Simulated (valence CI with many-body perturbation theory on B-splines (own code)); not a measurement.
**Forbidden lines of Lv CII**

Computed by configuration interaction combined with many-body perturbation theory (CI+MBPT): five valence electrons over a frozen Dirac-Fock core [Ne], a basis of 11 s, 11 p, 10 d, 8 f, 5 g, 2 h functions for each j, with the one-electron correlation potential Σ1, the two-electron term Σ2, the three-electron term Σ3, Breit, model QED; selected CI, second order for the rest, scaled by the run's own slope (own B-spline code, finite nucleus).

The last digits are not significant, and no measured levels were compared; by estimate large intervals hold to a few tenths of a per cent, small ones and those within an open d or f shell to about a per cent. Among the levels kept, up to 4100 cm⁻¹ of a level comes from second order outside the variational space, and about a tenth of that is noise between levels of different J, which matters for small intervals. The start configuration was taken from a lighter ion of the sequence.

Lines 51 to 78 of 78 in falling wavelength, among levels below 9075.6 eV, chosen from the decays that carry over 1 % of a level's rate. Wavelengths and rates use the calculated energies. Electric multipoles are in the length gauge with retardation, E1 and E2 with the static RPA response of the core. M1 uses the relativistic operator with retardation. Weak lines are less certain than strong ones. Lines between different terms over intervals too small for the method are left out, as are lines whose strength nearly cancels.

Levels are named by their leading jj configuration (3d3/2^4 stands for four electrons in 3d with j = 3/2), which in mixed levels can hold well under half, so a name can repeat and another be missing. Letters in brackets count levels of one name in rising energy.

```tsv
λ vac (nm)	Upper	Lower	Type	A (s⁻¹)	Branch %
0.3350	(3s^2 3p3/2^2 3d5/2) J=5/2 [a]	(3s^2 3p1/2 3p3/2 3d5/2) J=5/2 [a]	M1	2.33e+10	2.5
0.3345	(3s^2 3p3/2^2 3d5/2) J=5/2 [a]	(3s^2 3p1/2 3p3/2 3d5/2) J=3/2 [a]	M1	2.70e+10	2.9
0.3339	(3s^2 3p3/2^2 3d5/2) J=5/2 [a]	(3s^2 3p1/2 3p3/2 3d5/2) J=9/2	E2	5.06e+10	5.4
0.3322	(3s^2 3p3/2^2 3d5/2) J=5/2 [a]	(3s^2 3p1/2 3p3/2 3d5/2) J=7/2 [a]	M1	1.91e+11	20.2
0.3140	(3s 3p1/2^2 3p3/2 3d5/2) J=9/2	(3s^2 3p1/2^2 3d5/2) J=5/2	M2	1.90e+09	1.8
0.2822	(3s 3p1/2^2 3p3/2 3d3/2) J=5/2 [a]	(3s^2 3p1/2^2 3p3/2) J=3/2	E2	5.37e+10	5.2
0.2819	(3s 3p1/2^2 3d3/2 3d5/2) J=7/2 [a]	(3s^2 3p1/2^2 3d5/2) J=5/2	E2	5.33e+10	1.3
0.2814	(3s 3p1/2^2 3d3/2^2) J=3/2	(3s^2 3p1/2^2 3d3/2) J=3/2	E2	4.78e+10	19.7
0.2809	(3s 3p1/2^2 3p3/2 3d3/2) J=7/2	(3s^2 3p1/2^2 3p3/2) J=3/2	E2	8.82e+10	17.3
0.2802	(3s 3p1/2^2 3d3/2^2) J=5/2	(3s^2 3p1/2^2 3d3/2) J=3/2	E2	1.77e+11	28.5
0.2801	(3s 3p1/2^2 3d3/2 3d5/2) J=9/2	(3s^2 3p1/2^2 3d5/2) J=5/2	E2	1.03e+11	2.3
0.2795	(3s 3p1/2^2 3d3/2 3d5/2) J=5/2 [b]	(3s^2 3p1/2^2 3d5/2) J=5/2	E2	1.05e+11	2.2
0.2785	(3s 3p1/2^2 3d3/2 3d5/2) J=3/2 [b]	(3s^2 3p1/2^2 3d5/2) J=5/2	E2	9.68e+10	2.0
0.2778	(3s 3p1/2^2 3d3/2 3d5/2) J=1/2	(3s^2 3p1/2^2 3d5/2) J=5/2	E2	1.06e+11	2.1
0.2776	(3s 3p1/2^2 3d3/2^2) J=1/2	(3s^2 3p1/2^2 3d3/2) J=3/2	E2	1.31e+11	37.0
0.2447	(3s 3p1/2^2 3d3/2 3d5/2) J=5/2 [a]	(3s^2 3p1/2^2 3d3/2) J=3/2	E2	7.45e+10	1.7
0.2444	(3s 3p1/2^2 3p3/2 3d5/2) J=7/2 [a]	(3s^2 3p1/2^2 3p3/2) J=3/2	E2	1.66e+11	2.2
0.2439	(3s 3p1/2^2 3p3/2 3d5/2) J=3/2 [a]	(3s^2 3p1/2^2 3p3/2) J=3/2	E2	3.33e+11	1.6
0.2437	(3s 3p1/2^2 3d5/2^2) J=5/2	(3s^2 3p1/2^2 3d5/2) J=5/2	E2	1.71e+11	1.9
0.2432	(3s 3p1/2^2 3d3/2 3d5/2) J=5/2 [b]	(3s^2 3p1/2^2 3d3/2) J=3/2	E2	2.76e+11	5.8
0.2430	(3s 3p1/2^2 3d5/2^2) J=7/2	(3s^2 3p1/2^2 3d5/2) J=5/2	E2	5.66e+11	6.5
0.2428	(3s 3p1/2^2 3d3/2 3d5/2) J=7/2 [b]	(3s^2 3p1/2^2 3d3/2) J=3/2	E2	3.26e+11	6.8
0.2425	(3s 3p1/2^2 3d5/2^2) J=3/2	(3s^2 3p1/2^2 3d5/2) J=5/2	E2	4.68e+11	4.9
0.2424	(3s 3p1/2^2 3d3/2 3d5/2) J=3/2 [b]	(3s^2 3p1/2^2 3d3/2) J=3/2	E2	3.21e+11	6.5
0.2420	(3s 3p1/2^2 3p3/2 3d5/2) J=1/2	(3s^2 3p1/2^2 3p3/2) J=3/2	E2	3.20e+11	6.0
0.2419	(3s 3p1/2^2 3d3/2 3d5/2) J=1/2	(3s^2 3p1/2^2 3d3/2) J=3/2	E2	3.57e+11	7.0
0.1942	(3s^2 3p1/2^2 4p1/2) J=1/2	(3s^2 3p1/2^2 3p3/2) J=3/2	E2	2.81e+12	1.3
0.1579	(3s^2 3p1/2^2 4p3/2) J=3/2	(3s^2 3p1/2^2 3p3/2) J=3/2	E2	1.89e+12	1.4
```

Cost: the calculation behind this took 2.7 min of wall time on one thread of Arm Neoverse V2. The host was shared, so the time is rough.
